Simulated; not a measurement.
`B[SiH](N)Cl` + HCl → `N[SiH](Cl)Cl` + BH₃ at 600 K and 1 bar (cleavage of the Si–B bond).

Program: an electronic-structure code. Geometries: PBE0-D4/def2-TZVP. ΔE: electronic, gas phase. CCSD(T)/CBS adds triple-zeta CCSD(T) − MP2 to the extrapolated MP2 energy (def2 sets, frozen cores). This one scheme is used for every species. Each species was taken in one conformer, which may not be the lowest. Close contacts that the SMILES don't draw, and that count in the energies: Cl···B 2.18 Å in `B[SiH](N)Cl`.

| species | CCSD(T)/CBS energy (Eh) | H − E (kJ/mol) | S (J/(mol·K)) |
| --- | --- | --- | --- |
| `B[SiH](N)Cl` | -831.40661 | 209.0 | 410.5 |
| HCl | -460.38127 | 35.4 | 207.2 |
| `N[SiH](Cl)Cl` | -1265.28357 | 150.8 | 401.2 |
| BH₃ | -26.55200 | 91.5 | 217.3 |

H − E and S are ideal-gas, rigid-rotor, harmonic terms from PBE0-D4/def2-TZVP, for one conformer and one mirror image of each species. 1 Eh = 2625.50 kJ/mol, R = 8.31446 J/(mol·K).

By hand: ΔE, ΔH, ΔS and ΔG.

ΔE = (-1265.28357) + (-26.55200) − (-831.40661) − (-460.38127) = -0.04769 Eh = -125.2 kJ/mol. Δ(H − E) = 150.8 + 91.5 − 209.0 − 35.4 = -2.1, so ΔH = -127.3 kJ/mol. ΔS = 401.2 + 217.3 − 410.5 − 207.2 = 0.8 J/(mol·K). ΔG = -127.3 − 600 × (0.8)/1000 = -127.8 kJ/mol.

By hand: the equilibrium constant, and the temperature at which ΔG would vanish if ΔH and ΔS stayed fixed.

log₁₀ K = −ΔG/(RT ln 10) = 11.1. ΔH and −TΔS have one sign here, so there is no such temperature.

The number of gas molecules stays the same, so ΔS is small and ΔH decides. A doubt of 5 kJ/mol in ΔE shifts log₁₀ K by 0.4 here. Other conformers and mirror images would add mixing entropy, several J/(mol·K) or more a flexible species. These are equilibria of isolated gas molecules and say nothing of rates. Largest T1 diagnostic: 0.012 (customary marks: 0.02 for closed shells, 0.045 for open ones).

ΔS is within the doubt of such terms, so its sign, and with it that verdict, could turn.

Wall-clock times of runs on species here (2 to 9 atoms): PBE0-D4/def2-TZVP relaxation (4 runs), 0.65 to 35 s each; PBE0-D4/def2-TZVP vibrational analysis (4 runs), 1.5 to 90 s each. They ran on 2 threads of AMD EPYC 7R13 or AMD EPYC 9B14 (where recorded). Some hosts were shared with other jobs. The program was a development build.
